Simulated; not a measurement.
Q: These are the eigenvalues of the occupied orbitals of an atom or ion with whole-number occupations (eV). Calculated with a radial shooting solver on a logarithmic mesh with Libxc functionals: scalar-relativistic Kohn-Sham, PBEsol, spin-polarised, spherical densities, finite nucleus; Fermi nuclear charge, rms radius of each element as measured or else 0.836 A^(1/3) + 0.57 fm.

orbital  eigenvalue
1s down   -135537.3
1s up     -135537.2
2s up     -26054.96
2s down   -26054.88
2p up     -21160.02
2p down   -21159.95
3s up     -6782.252
3s down   -6781.411
3p up     -5443.031
3p down   -5442.144
3d up     -4389.485
3d down   -4388.762
4s up     -1859.987
4s down   -1859.406
4p up     -1423.342
4p down   -1422.833
4d up     -1022.401
4d down   -1021.829
4f up     -612.0351
4f down   -611.1833
5s up     -497.4371
5s down   -494.7730
5p up     -357.5879
5p down   -354.2816
5d up     -220.3230
5d down   -216.5554
6s up     -139.0541
6s down   -135.6687
6p up     -100.5363
6p down    -97.7544
5f up      -91.7799
6d up      -63.5282

Which element is it, and in what charge state? The configuration may be excited. Open shells, if any, are filled with parallel spins first.

A: Z = 98, californium, charge +6: Cf6+ in [Rn] 5f5 6d1. The list shows which subshells hold electrons but not how many an open one holds; the 1s level, -4980.9 hartree, gives Z - s = 99.8 by -(Z - s)^2/2, which with screening and relativity narrows Z to a few neighbours, and the depths of the outer levels then fix element, charge and occupations together.

Time and hardware: the calculation behind this took 0.31 s (wall time) on one thread (processor not recorded).
